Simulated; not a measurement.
**Which isomer of C3H6Al2 gives these data?**

These gas-phase data were calculated for one isomer of C3H6Al2 at B3LYP-D3(BJ)/def2-SVP (harmonic, unscaled wavenumbers; equilibrium rotational constants with average atomic masses):

- rotational constants: 4.497, 3.254, 1.923 GHz
- all wavenumbers above 1500 cm⁻¹: 3100, 3079, 3054, 2996, 1919, 1911, 1503

Candidates:

(1) `[CH]1=[CH][AlH][CH2][AlH]1`, a singlet
(2) `[AlH2][C]1=C[CH2][AlH]1`, a singlet

Assign the data to one candidate and say why.

Candidate (1). 2 modes lie between 1700 and 2050 cm⁻¹, one for each Al–H bond, while (2) has 3.

The same quantities for all candidates:

```tsv
	rotational constants (GHz)	wavenumbers above 1500 cm⁻¹	E above the lowest, B3LYP-D3(BJ)/def2-SVP (kcal/mol)
(1)	4.497, 3.254, 1.923	3100, 3079, 3054, 2996, 1919, 1911, 1503	0.0
(2)	7.164, 1.842, 1.478	3069, 3032, 3014, 1920, 1910, 1901, 1525	24.2
```

Each candidate is one conformer. Programs: an electronic-structure code.

Timing: 5 timed runs behind this (inputs of 11 atoms) needed 13 s to 2.1 min of wall time each (median 30 s), on 2 threads of Arm Neoverse V2. The hosts were shared, so the times are rough. The program was a development build.
